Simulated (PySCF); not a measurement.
Run record: geometry optimisation, `CC#[N]->[Sn]([Cl])([Cl])([Cl])([Cl])<-[N]#CC` (cis-Sn(NCMe)2Cl4).

Method: PBE0-D3(BJ)/def2-SVP geometry optimisation, gas phase, def2 core potentials past Kr (PySCF 2.14.0). Start geometry: GFN1-xTB. A driver script takes a list of jobs; this job's settings line and coordinates (Å) are shown.

Input:
```
{"job": {"xc": "PBE0", "basis": "def2-SVP", "d3": "d3bj", "grid": 1, "maxiter": 30, "shake": 0.03, "kind": "geom"}, "charge": 0, "multiplicity": 1}
Sn    -1.499300    -0.047620    -1.543980
N     -1.271890     0.008960     0.839480
C     -1.424600     0.003060     1.958690
C     -1.379850     0.000570     3.414000
H     -2.540100    -0.057400     3.676850
H     -1.035070     0.906220     3.834980
H     -0.946070    -0.890830     3.827670
Cl    -1.172290     0.048970    -3.917560
N      0.839160     0.025570    -1.226290
C      1.976270    -0.017760    -1.349800
C      3.398870    -0.043350    -1.454450
H      3.737980    -0.066250    -2.509940
H      3.732210    -0.884120    -0.999080
H      3.792850     0.869990    -1.000360
Cl    -3.914450     0.016200    -1.179890
Cl    -1.148060     2.391280    -1.138830
Cl    -1.174230    -2.264080    -1.171250
```

Output:
```
step   0  E = -2319.09165190  max force = 0.089741
step   1  E = -2319.11012442  max force = 0.053367
step   2  E = -2319.11740589  max force = 0.008686
step   3  E = -2319.11722135  max force = 0.006003
step   4  E = -2319.11858323  max force = 0.004390
step   5  E = -2319.11869821  max force = 0.002012
step   6  E = -2319.11875100  max force = 0.001241
step   7  E = -2319.11879885  max force = 0.000331
step   8  E = -2319.11878077  max force = 0.000393
step   9  E = -2319.11879246  max force = 0.000293
step  10  E = -2319.11878791  max force = 0.000347
step  11  E = -2319.11879031  max force = 0.000318
optimisation converged
```

Energies in Eh; «max force» is the largest Cartesian gradient component in Eh/bohr.

Question: Give the first gradient maximum in eV/Å.

Answer: With 1 Eh/bohr = 51.422 eV/Å, 4.615 eV/Å.

Question: How much energy does the optimisation release, in kcal/mol?

Answer: E(step 0) − E(last step) = 0.027138 Eh, which is 17.0 kcal/mol.

Summary of the converged run: final energy -2319.11879 Eh after 11 steps; dipole 11.43 D.

Question: Where do the atoms end?

Answer: 0.196 Å rms from the input after alignment:
```
atom  x, y, z in Å
Sn1   -1.4901    0.0413   -1.4832
N2    -1.2618    0.0256    0.9542
C3    -1.4357    0.0076    2.0929
C4    -1.6605   -0.0143    3.5224
H5    -2.7404   -0.0707    3.7219
H6    -1.2576    0.9004    3.9798
H7    -1.1663   -0.8895    3.9672
Cl8   -1.1762    0.0594   -3.8210
N9     0.9479    0.0454   -1.2797
C10    2.0874    0.0058   -1.4440
C11    3.5183   -0.0427   -1.6550
H12    3.7284   -0.0697   -2.7339
H13    3.9366   -0.9443   -1.1856
H14    3.9930    0.8477   -1.2190
Cl15  -3.8240    0.0164   -1.1396
Cl16  -1.1297    2.3488   -1.0950
Cl17  -1.0977   -2.2677   -1.1222
```

Question: Estimate the wall time. Hardware: Arm Neoverse V2, one thread, shared host. And the peak memory of the process?

Answer: About 6.4 min, with 1.2 GiB resident at the peak, the Python interpreter and its libraries included.
Labels such as C1 count atoms from 1, the log's own numbers from 0.
